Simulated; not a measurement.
Reactions of H4OSiZn (`[OH][Zn][SiH3]`).

Calculated with an electronic-structure code (gas phase, PBE0-D4/def2-TZVP geometries, no zero-point term in ΔE). CCSD(T)/CBS is the MP2 limit (def2-TZVPP, def2-QZVPP) plus CCSD(T) − MP2 in def2-TZVPP, frozen cores. This one scheme is used for every species. DFT in def2-TZVPP. For Se outer-core shells are correlated without core-valence functions, which leaves a few kJ/mol of doubt a bond. Scalar relativity is left out up to krypton. Each species was taken in one conformer, which may not be the lowest.

| reaction | r2SCAN-D4 (kJ/mol) | MP2/CBS(def2) (kJ/mol) |
| --- | --- | --- |
| `[OH][Zn][SiH3]` + `N[SiH2][SiH](O)S` → `O[SiH](S)[SiH2][SiH3]` + `[NH2][Zn][OH]` | 56 | 53 |
| `[OH][Zn][SiH3]` + H₂Se → `[OH][Zn][SeH]` + SiH₄ | -71 | -87 |
| `[OH][Zn][SiH3]` + H₂S → `[OH][Zn][SH]` + SiH₄ | -55 | -67 |
| `[OH][Zn][SiH3]` + `[AlH2][B]([SiH3])O[SiH3]` → `[OH][Zn][O][SiH3]` + `[AlH2][B]([SiH3])[SiH3]` | 98 | 88 |
| `[OH][Zn][SiH3]` + `C=C=C([SiH3])CCl` → `[OH][Zn][CH2]Cl` + `C=C=C([SiH3])[SiH3]` | 4 | -7 |
| `[OH][Zn][SiH3]` + `FC(F)(F)C1=CC(C(F)(F)F)=[O+][Al-]([F])([Cl])[O]1` → `[OH][Zn-]1[O]C(C(F)(F)F)=CC(C(F)(F)F)=[O+]1` + `[F][Al]([SiH3])[Cl]` | 166 | 159 |
| `[OH][Zn][SiH3]` + `C=[C]([AlH2])[SiH2]O` → `O[SiH2][Zn][SiH3]` + `C=[C](O)[AlH2]` | 116 | 152 |

Q: Give the CCSD(T)/CBS values in the same order. (Estimate.)

A: the program gave: 53, -81, -62, 90, 1, 149, 135 kJ/mol.

Largest T1 diagnostic: 0.017, for `[NH2][Zn][OH]`.

Wall-clock times of runs on species here (3 to 17 atoms): PBE0-D4/def2-TZVPP single point (21 runs), 0.25 to 6.5 s each on 2 to 11 threads, plus one NVIDIA H100 GPU for 3 of the runs; PBE0-D4/def2-TZVP vibrational analysis (15 runs), 2.9 s to 3.4 min each on 2 to 4 threads. They ran on various AMD EPYC, Arm Neoverse and Intel Xeon processors (where recorded). Some hosts and some GPUs were shared with other jobs. The program was a development build.
